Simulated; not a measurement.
**Molecular dynamics of ClGaH6Si**

input.yaml

```yaml
crystal:
  periodic: [false, false, false]
  atoms:
    - { symbol: Ga, position_ang: [-1.117201, -0.319086, -0.683359] }
    - { symbol: Cl, position_ang: [0.334934, 0.84274, -2.366346] }
    - { symbol: H, position_ang: [-1.111104, -1.811331, -1.112447] }
    - { symbol: H, position_ang: [-2.287793, 0.66814, -0.430252] }
    - { symbol: H, position_ang: [0.554489, 0.538034, -0.88496] }
    - { symbol: Si, position_ang: [0.718684, 0.032731, 1.027839] }
    - { symbol: H, position_ang: [1.949525, -0.800286, 0.887569] }
    - { symbol: H, position_ang: [1.08781, 1.416887, 1.449334] }
    - { symbol: H, position_ang: [-0.129446, -0.567829, 2.112722] }
basis:
  gaussian: { orbitals: def2-SVP }
hamiltonian:
  xc: r2scan
md:
  timestep: 0.5
  n_steps: 200
  ensemble: nve
  temperature: 100.0
  initial_velocities: maxwell_boltzmann
  seed: 10812
```

Launched with:

```bash
$ dft run input.yaml --threads 2 --pin off --max-ram 3072MiB --backend cpu --events-out ev --progress --plain --runs-dir out
```

It starts at the highest image of a converged band, a first-order saddle point between two minima.

Output, in part (one step line in 4, the closing report, with atoms numbered from 0):

```
md step     0: t =     0.00 fs  T =   100.0 K  F+E_penalty+E_count = -72860.34284669 eV  E_kin = 0.090482 eV  conserved = -72860.25236469 eV  (26 SCF iters)
md step     4: t =     2.00 fs  T =    85.4 K  F+E_penalty+E_count = -72860.32956797 eV  E_kin = 0.077312 eV  conserved = -72860.25225599 eV  (31 SCF iters)
md step     8: t =     4.00 fs  T =    69.0 K  F+E_penalty+E_count = -72860.31461522 eV  E_kin = 0.062447 eV  conserved = -72860.25216844 eV  (32 SCF iters)
md step    12: t =     6.00 fs  T =    70.3 K  F+E_penalty+E_count = -72860.31590892 eV  E_kin = 0.063626 eV  conserved = -72860.25228244 eV  (32 SCF iters)
md step    16: t =     8.00 fs  T =    65.5 K  F+E_penalty+E_count = -72860.31152896 eV  E_kin = 0.059222 eV  conserved = -72860.25230698 eV  (28 SCF iters)
md step    20: t =    10.00 fs  T =    48.3 K  F+E_penalty+E_count = -72860.29584776 eV  E_kin = 0.043660 eV  conserved = -72860.25218824 eV  (31 SCF iters)
md step    24: t =    12.00 fs  T =    46.1 K  F+E_penalty+E_count = -72860.29386888 eV  E_kin = 0.041717 eV  conserved = -72860.25215187 eV  (25 SCF iters)
md step    28: t =    14.00 fs  T =    67.8 K  F+E_penalty+E_count = -72860.31358037 eV  E_kin = 0.061325 eV  conserved = -72860.25225520 eV  (31 SCF iters)
md step    32: t =    16.00 fs  T =    90.9 K  F+E_penalty+E_count = -72860.33450932 eV  E_kin = 0.082254 eV  conserved = -72860.25225577 eV  (32 SCF iters)
md step    36: t =    18.00 fs  T =   117.8 K  F+E_penalty+E_count = -72860.35872561 eV  E_kin = 0.106630 eV  conserved = -72860.25209530 eV  (31 SCF iters)
md step    40: t =    20.00 fs  T =   185.3 K  F+E_penalty+E_count = -72860.41979163 eV  E_kin = 0.167686 eV  conserved = -72860.25210551 eV  (31 SCF iters)
md step    44: t =    22.00 fs  T =   292.9 K  F+E_penalty+E_count = -72860.51736330 eV  E_kin = 0.265047 eV  conserved = -72860.25231676 eV  (31 SCF iters)
md step    48: t =    24.00 fs  T =   391.9 K  F+E_penalty+E_count = -72860.60726686 eV  E_kin = 0.354602 eV  conserved = -72860.25266524 eV  (30 SCF iters)
md step    52: t =    26.00 fs  T =   420.1 K  F+E_penalty+E_count = -72860.63272808 eV  E_kin = 0.380073 eV  conserved = -72860.25265522 eV  (29 SCF iters)
md step    56: t =    28.00 fs  T =   436.4 K  F+E_penalty+E_count = -72860.64675418 eV  E_kin = 0.394840 eV  conserved = -72860.25191443 eV  (28 SCF iters)
md step    60: t =    30.00 fs  T =   575.3 K  F+E_penalty+E_count = -72860.77360558 eV  E_kin = 0.520560 eV  conserved = -72860.25304544 eV  (29 SCF iters)
md step    64: t =    32.00 fs  T =   627.0 K  F+E_penalty+E_count = -72860.82011674 eV  E_kin = 0.567291 eV  conserved = -72860.25282571 eV  (29 SCF iters)
md step    68: t =    34.00 fs  T =   620.7 K  F+E_penalty+E_count = -72860.81356968 eV  E_kin = 0.561648 eV  conserved = -72860.25192177 eV  (29 SCF iters)
md step    72: t =    36.00 fs  T =   749.1 K  F+E_penalty+E_count = -72860.93032462 eV  E_kin = 0.677836 eV  conserved = -72860.25248848 eV  (29 SCF iters)
md step    76: t =    38.00 fs  T =   895.7 K  F+E_penalty+E_count = -72861.06330595 eV  E_kin = 0.810413 eV  conserved = -72860.25289280 eV  (29 SCF iters)
md step    80: t =    40.00 fs  T =   943.4 K  F+E_penalty+E_count = -72861.10602838 eV  E_kin = 0.853568 eV  conserved = -72860.25246035 eV  (29 SCF iters)
md step    84: t =    42.00 fs  T =   971.8 K  F+E_penalty+E_count = -72861.13145007 eV  E_kin = 0.879318 eV  conserved = -72860.25213199 eV  (29 SCF iters)
md step    88: t =    44.00 fs  T =  1047.0 K  F+E_penalty+E_count = -72861.19986326 eV  E_kin = 0.947386 eV  conserved = -72860.25247760 eV  (29 SCF iters)
md step    92: t =    46.00 fs  T =  1103.9 K  F+E_penalty+E_count = -72861.25127150 eV  E_kin = 0.998865 eV  conserved = -72860.25240638 eV  (26 SCF iters)
md step    96: t =    48.00 fs  T =  1152.0 K  F+E_penalty+E_count = -72861.29452866 eV  E_kin = 1.042333 eV  conserved = -72860.25219592 eV  (29 SCF iters)
md step   100: t =    50.00 fs  T =  1235.8 K  F+E_penalty+E_count = -72861.37058269 eV  E_kin = 1.118173 eV  conserved = -72860.25240996 eV  (28 SCF iters)
md step   104: t =    52.00 fs  T =  1307.1 K  F+E_penalty+E_count = -72861.43539152 eV  E_kin = 1.182664 eV  conserved = -72860.25272786 eV  (29 SCF iters)
md step   108: t =    54.00 fs  T =  1298.2 K  F+E_penalty+E_count = -72861.42715600 eV  E_kin = 1.174626 eV  conserved = -72860.25252980 eV  (28 SCF iters)
md step   112: t =    56.00 fs  T =  1265.6 K  F+E_penalty+E_count = -72861.39724361 eV  E_kin = 1.145122 eV  conserved = -72860.25212157 eV  (28 SCF iters)
md step   116: t =    58.00 fs  T =  1293.1 K  F+E_penalty+E_count = -72861.42256822 eV  E_kin = 1.170011 eV  conserved = -72860.25255693 eV  (29 SCF iters)
md step   120: t =    60.00 fs  T =  1291.6 K  F+E_penalty+E_count = -72861.42138019 eV  E_kin = 1.168705 eV  conserved = -72860.25267550 eV  (28 SCF iters)
md step   124: t =    62.00 fs  T =  1229.7 K  F+E_penalty+E_count = -72861.36488091 eV  E_kin = 1.112680 eV  conserved = -72860.25220065 eV  (29 SCF iters)
md step   128: t =    64.00 fs  T =  1212.8 K  F+E_penalty+E_count = -72861.34949404 eV  E_kin = 1.097362 eV  conserved = -72860.25213227 eV  (29 SCF iters)
md step   132: t =    66.00 fs  T =  1259.3 K  F+E_penalty+E_count = -72861.39200622 eV  E_kin = 1.139469 eV  conserved = -72860.25253700 eV  (28 SCF iters)
md step   136: t =    68.00 fs  T =  1275.8 K  F+E_penalty+E_count = -72861.40699935 eV  E_kin = 1.154401 eV  conserved = -72860.25259804 eV  (28 SCF iters)
md step   140: t =    70.00 fs  T =  1249.0 K  F+E_penalty+E_count = -72861.38226108 eV  E_kin = 1.130120 eV  conserved = -72860.25214099 eV  (28 SCF iters)
md step   144: t =    72.00 fs  T =  1272.7 K  F+E_penalty+E_count = -72861.40383655 eV  E_kin = 1.151566 eV  conserved = -72860.25227024 eV  (29 SCF iters)
md step   148: t =    74.00 fs  T =  1319.5 K  F+E_penalty+E_count = -72861.44662105 eV  E_kin = 1.193954 eV  conserved = -72860.25266718 eV  (25 SCF iters)
md step   152: t =    76.00 fs  T =  1307.1 K  F+E_penalty+E_count = -72861.43507791 eV  E_kin = 1.182711 eV  conserved = -72860.25236651 eV  (28 SCF iters)
md step   156: t =    78.00 fs  T =  1301.9 K  F+E_penalty+E_count = -72861.43007267 eV  E_kin = 1.178001 eV  conserved = -72860.25207144 eV  (29 SCF iters)
md step   160: t =    80.00 fs  T =  1372.9 K  F+E_penalty+E_count = -72861.49456718 eV  E_kin = 1.242197 eV  conserved = -72860.25236987 eV  (28 SCF iters)
md step   164: t =    82.00 fs  T =  1451.2 K  F+E_penalty+E_count = -72861.56583804 eV  E_kin = 1.313118 eV  conserved = -72860.25271961 eV  (28 SCF iters)
md step   168: t =    84.00 fs  T =  1454.9 K  F+E_penalty+E_count = -72861.56890072 eV  E_kin = 1.316405 eV  conserved = -72860.25249537 eV  (28 SCF iters)
md step   172: t =    86.00 fs  T =  1437.9 K  F+E_penalty+E_count = -72861.55315180 eV  E_kin = 1.301026 eV  conserved = -72860.25212594 eV  (28 SCF iters)
md step   176: t =    88.00 fs  T =  1474.0 K  F+E_penalty+E_count = -72861.58622768 eV  E_kin = 1.333678 eV  conserved = -72860.25255002 eV  (29 SCF iters)
md step   180: t =    90.00 fs  T =  1475.4 K  F+E_penalty+E_count = -72861.58764973 eV  E_kin = 1.334980 eV  conserved = -72860.25266969 eV  (29 SCF iters)
md step   184: t =    92.00 fs  T =  1409.1 K  F+E_penalty+E_count = -72861.52724081 eV  E_kin = 1.274992 eV  conserved = -72860.25224881 eV  (25 SCF iters)
md step   188: t =    94.00 fs  T =  1367.6 K  F+E_penalty+E_count = -72861.48956314 eV  E_kin = 1.237419 eV  conserved = -72860.25214416 eV  (29 SCF iters)
md step   192: t =    96.00 fs  T =  1378.7 K  F+E_penalty+E_count = -72861.49990688 eV  E_kin = 1.247435 eV  conserved = -72860.25247221 eV  (29 SCF iters)
md step   196: t =    98.00 fs  T =  1369.3 K  F+E_penalty+E_count = -72861.49154163 eV  E_kin = 1.238961 eV  conserved = -72860.25258055 eV  (29 SCF iters)
md step   200: t =   100.00 fs  T =  1320.9 K  F+E_penalty+E_count = -72861.44736332 eV  E_kin = 1.195176 eV  conserved = -72860.25218750 eV  (27 SCF iters)
Total energy: -72861.44737606 eV, -2677.6088038072 hartree
Atom 0 at    -1.228490    -0.270157    -1.035107 Å, force     1.148756     0.878148    -0.660966 eV/Å
Atom 1 at    -0.025619     0.731121    -2.708025 Å, force    -0.794258    -0.676045     0.988037 eV/Å
Atom 2 at    -0.875734    -1.772641    -0.850328 Å, force    -0.197984     0.029260    -0.090275 eV/Å
Atom 3 at    -2.040268     0.794407    -0.232863 Å, force    -0.120437    -0.222516    -0.149251 eV/Å
Atom 4 at     2.089304     1.304936     2.099733 Å, force     0.477468     0.955940     0.175718 eV/Å
Atom 5 at     1.364317     0.067050     2.137662 Å, force    -1.012120    -1.519387     0.429936 eV/Å
Atom 6 at     2.270238    -1.088823     1.912693 Å, force     0.148758     0.010349    -0.271037 eV/Å
Atom 7 at     0.697386    -0.314440     3.469929 Å, force     0.204620     0.580863    -0.604774 eV/Å
Atom 8 at     0.311815     0.105052     1.047497 Å, force     0.145197    -0.036612     0.182611 eV/Å
Dipole moment:    -0.196462    -0.198865     0.515182 e Å
```

All steps were run. The conserved energy stayed within 0.1 meV per atom of its start (net change 0.02 meV per atom), so the integration is sound. The system heated up, since it started high on the potential surface and ran downhill. A run of 0.1 ps of so small a system gives no equilibrium averages. The orbitals stay closed-shell, which can raise the energy where a bond breaks towards radicals; this wasn't checked here.

The step under study would form Ga1–Si6, Cl2–H5 and break Ga1–Cl2, H5–Si6. These pairs go: Ga1–Si6 2.53 → 4.11 Å, Cl2–H5 1.53 → 5.28 Å, Ga1–Cl2 2.51 → 2.29 Å, H5–Si6 1.99 → 1.44 Å. In the last frame they stand as before the step (other bonds may differ from the relaxed reactants and products). Also parted: Ga1–H5 1.89 → 4.83 Å. It ends as ClGaH2 + H4Si. Pairs count as bonded within 1.25 times the sum of covalent radii (0.12 Å more for H–H).

Last frame:

```xyz
9
Properties=species:S:1:pos:R:3
Ga -1.228 -0.270 -1.035
Cl -0.026 0.731 -2.708
H -0.876 -1.773 -0.850
H -2.040 0.794 -0.233
H 2.089 1.305 2.100
Si 1.364 0.067 2.138
H 2.270 -1.089 1.913
H 0.697 -0.314 3.470
H 0.312 0.105 1.048
```

The run took 10 min on 2 threads of Arm Neoverse V2, with other jobs on the host, peak memory 0.17 GiB.
